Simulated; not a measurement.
Pr2+, 57 electrons, occupied as [Kr] 4d10 4f3 5s1.75 5p6 6p0.25 (fractional occupations, a model configuration). All-electron calculation, Dirac Kohn-Sham, XLYP, spin-unpolarised, spherical densities, point nucleus; open shells fill j = l - 1/2 first. Program: a radial shooting solver on a logarithmic mesh with Libxc functionals.

Unscreened Slater integrals over Kohn-Sham orbitals (hartree). Large and small components are both included. Empty in this configuration: 4f7/2.

integral            value
F0(6p1/2,6p1/2)   0.20693
F0(6p1/2,4f5/2)   0.26928
G2(6p1/2,4f5/2)  0.013383
F0(6p1/2,5p3/2)   0.25809
G2(6p1/2,5p3/2)  0.018463
F0(6p1/2,5p1/2)   0.25955
G0(6p1/2,5p1/2)  0.013429
F0(6p1/2,4f7/2)   0.26902
G4(6p1/2,4f7/2)  0.012237
F0(4f5/2,4f5/2)   0.84144
F2(4f5/2,4f5/2)   0.38233
F4(4f5/2,4f5/2)   0.23654
F0(4f5/2,5p3/2)   0.59062
F2(4f5/2,5p3/2)   0.22129
G2(4f5/2,5p3/2)   0.13464
G4(4f5/2,5p3/2)   0.10009
F0(4f5/2,5p1/2)   0.61298
G2(4f5/2,5p1/2)   0.14897
F0(4f5/2,4f7/2)   0.83607
F2(4f5/2,4f7/2)   0.37955
F4(4f5/2,4f7/2)   0.23475
G2(4f5/2,4f7/2)   0.37901
G4(4f5/2,4f7/2)   0.23443
G6(4f5/2,4f7/2)   0.16772
F0(5p3/2,5p3/2)   0.50861
F2(5p3/2,5p3/2)   0.27409
F0(5p3/2,5p1/2)   0.52068
G2(5p3/2,5p1/2)   0.27862
F0(5p3/2,4f7/2)   0.58870
F2(5p3/2,4f7/2)   0.22210
G2(5p3/2,4f7/2)   0.13654
G4(5p3/2,4f7/2)   0.10125
F0(5p1/2,5p1/2)   0.53395
F0(5p1/2,4f7/2)   0.61086
G4(5p1/2,4f7/2)   0.11106
F0(4f7/2,4f7/2)   0.83077
F2(4f7/2,4f7/2)   0.37683
F4(4f7/2,4f7/2)   0.23301
F6(4f7/2,4f7/2)   0.16669

Timing: the run behind this took 0.23 s of wall time on one thread of Arm Neoverse N1. The host was shared, so the time is rough.
